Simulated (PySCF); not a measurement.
The aim was a calculation of CH4Si, triplet, at a GFN2-xTB geometry (a higher spin typed on purpose: for a closed-shell molecule this is an excited state) with PBE/6-31+G* (PySCF).

Input for PySCF:
```python
from pyscf import gto, scf, dft

mol = gto.M(
    atom='''
C    -1.224263   -0.028558    0.103023
Si    0.604235   -0.020371   -0.113935
H    -1.698612    0.410994    0.967765
H    -1.909038   -0.462422   -0.604276
H     1.320439   -0.806216    0.885938
H     1.173496    1.314189   -0.272477
''',
    basis='6-31+g*',
    charge=0,
    spin=2,
    verbose=4,
)

mf = dft.UKS(mol)
mf.xc = ',pbe'
mf.kernel()
```

What the program printed (banner, timings and long lists left out):

```
PySCF version 2.14.0

[INPUT] verbose = 4
[INPUT] num. atoms = 6
[INPUT] num. electrons = 24
[INPUT] charge = 0
[INPUT] spin (= nelec alpha-beta = 2S) = 2
[INPUT] symmetry False subgroup None
[INPUT] Mole.unit = angstrom
[INPUT] Symbol           X                Y                Z      unit          X                Y                Z       unit  Magmom
[INPUT]  1 C     -1.224263000000  -0.028558000000   0.103023000000 AA   -2.313521774438  -0.053966798665   0.194685254531 Bohr   0.0
[INPUT]  2 Si     0.604235000000  -0.020371000000  -0.113935000000 AA    1.141838664877  -0.038495610884  -0.215305946002 Bohr   0.0
[INPUT]  3 H     -1.698612000000   0.410994000000   0.967765000000 AA   -3.209911471900   0.776666098839   1.828810802940 Bohr   0.0
[INPUT]  4 H     -1.909038000000  -0.462422000000  -0.604276000000 AA   -3.607558981387  -0.873850933974  -1.141916143648 Bohr   0.0
[INPUT]  5 H      1.320439000000  -0.806216000000   0.885938000000 AA    2.495268074195  -1.523527437242   1.674180183345 Bohr   0.0
[INPUT]  6 H      1.173496000000   1.314189000000  -0.272477000000 AA    2.217586048273   2.483457285916  -0.514906905243 Bohr   0.0

nuclear repulsion = 49.3273631859996
number of shells = 26
number of NR pGTOs = 102
number of NR cGTOs = 48
basis = 6-31+g*
ecp = {}

******** <class 'pyscf.dft.uks.UKS'> ********
method = UKS
initial guess = minao
damping factor = 0
level_shift factor = 0
DIIS = <class 'pyscf.scf.diis.CDIIS'>
diis_start_cycle = 1
diis_space = 8
diis_damp = 0
SCF conv_tol = 1e-09
SCF conv_tol_grad = None
SCF max_cycles = 50
direct_scf = True
direct_scf_tol = 1e-13
number electrons alpha = 13  beta = 11
XC library pyscf.dft.libxc version 7.1.2
    S. Lehtola, C. Steigemann, M. J. T. Oliveira, and M. A. L. Marques,  SoftwareX 7, 1–5 (2018)
XC functionals = ,pbe
    J. P. Perdew, K. Burke, and M. Ernzerhof,  Phys. Rev. Lett. 77, 3865 (1996)
    J. P. Perdew, K. Burke, and M. Ernzerhof,  Phys. Rev. Lett. 78, 1396 (1997)
radial grids:
    Treutler-Ahlrichs [JCP 102, 346 (1995); DOI:10.1063/1.469408] (M4) radial grids

becke partition: Becke, JCP 88, 2547 (1988); DOI:10.1063/1.454033
pruning grids: <function nwchem_prune>
grids dens level: 3
symmetrized grids: False
atomic radii adjust function: <function treutler_atomic_radii_adjust>
small_rho_cutoff = 0
Set gradient conv threshold to 3.16228e-05
tot grids = 72536
init E= -302.914325099235

cycle= 1 E= -302.049031550765  delta_E= 0.865  |g|=  1.3  |ddm|= 60.6

cycle= 2 E= -300.170605774103  delta_E= 1.88  |g|=  2.3  |ddm|= 60.6

cycle= 3 E= -303.100503743774  delta_E= -2.93  |g|= 0.589  |ddm|= 1.98

cycle= 4 E= -303.152720649986  delta_E= -0.0522  |g|= 0.556  |ddm|= 2.12

cycle= 5 E= -303.393467980356  delta_E= -0.241  |g|= 0.0916  |ddm|= 1.71

cycle= 6 E= -303.400922889717  delta_E= -0.00745  |g|= 0.0261  |ddm|= 0.507

cycle= 7 E= -303.401611956057  delta_E= -0.000689  |g|= 0.00837  |ddm|= 0.219

cycle= 8 E= -303.401680454188  delta_E= -6.85e-05  |g|= 0.00254  |ddm|= 0.0788

cycle= 9 E= -303.401685732313  delta_E= -5.28e-06  |g|= 0.000737  |ddm|= 0.0192

cycle= 10 E= -303.401686244668  delta_E= -5.12e-07  |g|= 0.000176  |ddm|= 0.00268

cycle= 11 E= -303.401686274485  delta_E= -2.98e-08  |g|= 2.61e-05  |ddm|= 0.00118

cycle= 12 E= -303.401686275103  delta_E= -6.19e-10  |g|= 4.92e-06  |ddm|= 0.000144

Extra cycle  E= -303.401686275001  delta_E= 1.02e-10  |g|= 1.3e-05  |ddm|= 5.1e-05
converged SCF energy = -303.401686275001  <S^2> = 2.0001488  2S+1 = 3.0000992
```

**Question.** Find the mistake and give the fix.

**Answer.** A comma was put ahead of the name, which keeps the correlation part alone. The run ends without an error, but with the wrong result: -303.40169 Eh against -329.64813 Eh for the correct input (26.25 Eh). Signs: functional in use ,pbe in place of pbe. Mend: 'pbe'.
```diff
 mf = dft.UKS(mol)
-mf.xc = ',pbe'
+mf.xc = 'pbe'
 mf.kernel()
```
